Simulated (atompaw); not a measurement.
# Mn (Z = 25): PAW (atompaw) pseudisation with PBE, scalar-relativistic reference atom.

Input for atompaw 4.2.0.5:

```
Mn 25
GGA-PBE scalarrelativistic loggrid 1500 logderivrange -9 5 351
4 4 3 0 0 0
4 0 1
4 1 0
3 2 5
0 0 0
c
c
v
v
c
v
v
v
2
2.10 1.60 1.80 1.40
n
n
y
1.7
n
custom polynom2 7 10 vanderbiltortho sinc
3 0 troulliermartins
0.90
2.10
1.45
2.10
2.10
2.10
PWSCFOUT
UPFDX 0.0125d0 UPFXMIN -7.d0 UPFZMESH 25.d0
END
```

Command:

```bash
atompaw < Mn.input > Mn.log
```

Resulting log (summary file):

```
Completed calculations for Mn (AE)

 Exchange-correlation type: GGA, Perdew-Burke-Ernzerhof

 Radial integration grid is logarithmic
 r0 =   3.3078265E-04 h =   8.2695663E-03   n =      1500 rmax =   8.0000000E+01

 Scalar relativistic calculation

 AEatom converged in  30 iterations
   nz     =  25.00
   delta  =       2.606329173256E-17

 All Electron Orbital energies:
  n  l      occupancy      energy
  1  0      2.0000000E+00 -4.7317295E+02
  2  0      2.0000000E+00 -5.5275395E+01
  3  0      2.0000000E+00 -6.9164757E+00
  4  0      1.0000000E+00 -8.7301373E-01
  2  1      6.0000000E+00 -4.6915361E+01
  3  1      6.0000000E+00 -4.6179317E+00
  4  1      0.0000000E+00 -5.2869139E-01
  3  2      5.0000000E+00 -1.0957182E+00

 Total energy
   Total                    :    -2315.97297917546166

 ---
 Completed calculations for Mn (SC)

 Exchange-correlation type: GGA, Perdew-Burke-Ernzerhof

 Radial integration grid is logarithmic
 r0 =   3.3078265E-04 h =   8.2695663E-03   n =      1500 rmax =   8.0000000E+01

 Scalar relativistic calculation

 SCatom converged in   1 iterations
   nz     =  25.00
   delta  =       1.895357093277E-18

 Valence Electron Orbital energies:
  n  l      occupancy      energy
   3  0      2.0000000E+00 -6.9164757E+00
   4  0      1.0000000E+00 -8.7301373E-01
   3  1      6.0000000E+00 -4.6179317E+00
   4  1      0.0000000E+00 -5.2869139E-01
   3  2      5.0000000E+00 -1.0957182E+00

 Total energy
   Total                    :    -2315.97297917468495
   Valence                  :     -285.21631052775672

 PAW parameters:
       lmax =            2
         rc =    2.1027885054891047
        irc =         1060
   rc_shape =    1.6005051193834015
    rc_vloc =    1.8119196852640607
    rc_core =    1.4021082283324733
   Vloc: Norm-conserving Troullier-Martins with l= 3;e=   0.0000E+00
   Projector type: improved polynomial pseudization + Vanderbilt ortho.
   Sinc^2 compensation charge shape zeroed at   1.6005E+00

 Number of basis functions     6
 No.   n  nodes  l      Energy         Cp coeff         Occ
  1    3    2    0   -0.6916476E+01  0.1012871E+01  0.2000000E+01
  2    4    3    0   -0.8730137E+00  0.3710553E+01  0.1000000E+01
  3    3    1    1   -0.4617932E+01 -0.1431610E+02  0.6000000E+01
  4    4    2    1   -0.5286914E+00  0.1122980E+03  0.0000000E+00
  5    3    0    2   -0.1095718E+01  0.4750142E+01  0.5000000E+01
  6  999    1    2    0.1700000E+01 -0.3662101E+01  0.0000000E+00

 Eigenvalues of overlap operator (in the basis of projectors):
    1        3.85342766E-01
    2        1.26186223E+00
    3        2.25824408E+00
    4        1.01084558E+02
    5        2.03206658E+03
    6        2.33271355E+06

 Orbital leakage outside PAW augmentation regions
   orb  is_core?  %out_of_sphere
   1 0    T          -0.00
   2 0    T           0.00
   3 0    F           0.26
   4 0    F          74.95
   2 1    T           0.00
   3 1    F           0.78
   4 1    F          88.63
   3 2    F           9.54

 Summary of PAW energies
   Total valence energy     :   -285.21632683953021
   Smooth energy            :     21.72671066082568
   One center               :   -306.94303750035590
   Smooth kinetic           :     30.73708799515202
   Vloc energy              :    -11.56258056001886
   Smooth exch-corr         :     -9.71831889115330
   One-center xc            :    -93.76669734370107
```

The run took about 2.9 s on one core of a shared server CPU.
